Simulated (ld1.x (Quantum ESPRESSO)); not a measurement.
## PBE TM dataset for Mo, fully relativistic all-electron reference.

Mo (Z = 42), norm-conserving Troullier–Martins (Kleinman–Bylander form), made with ld1.x (Quantum ESPRESSO) 7.5 (PBE, fully relativistic). Core [Ar] 3d10 4s2, reference 4p6 4d5.5 5s0.5 5p0. Waves: 5s (bound): rc 2.50 bohr; 4p (bound): rc 1.50 bohr; 4d (bound): rc 2.45 bohr; 4f channel at -0.05 Ry: rc 2.75 bohr. Local part: the f channel. Core correction: a·sin(br)/r model core inside 1.35 bohr.

Open shells are filled in proportion to 2j + 1 (rel_dist='average').

All-electron outer shells of the reference configuration (PBE, scalar-relativistic, ld1.x):

```
shell  level (eV)  outermost node (bohr)  outermost maximum (bohr)
   3d     -219.76                      –                      0.32
   4s      -63.19                   0.51                      0.99
   4p      -37.39                   0.52                      1.08
   5s       -3.74                   1.35                      3.00
   4d       -2.97                   0.53                      1.40
   5p       -0.88                   1.55                      4.32
```

Q: Does the generator finish with these settings?

A: Yes, a potential is produced.

Q: Estimate the cutoffs (Ry, on a coarse ladder) from which the occupation-weighted sum of valence levels, in a spherical-Bessel basis at the reference potential, stays within 10 and 1 mRy of its value at 400 Ry.

A: 50 Ry and 90 Ry.

Q: Does the potential have ghost states?

A: Ghost state, extra bound levels that the all-electron valence spectrum of the same l lacks: s at -23.8 eV. A true bound ghost makes a file unfit for plane-wave use.

Q: Which valence shell sets the plane-wave cutoff?

A: 4p: its level needs 55 Ry to come within 1 mRy, against 35 Ry for 4d.

Its largest configuration-test error is +194 meV (4p6 4d2 5s0 5p0). 1 of 7 tests not solved or not reliable. Not counted: 4p5 4d5 5s1 5p0 (solver errors, printed error -3.4 eV).

Run time: the calculation behind this took 2 s of wall time on one thread (processor not recorded).
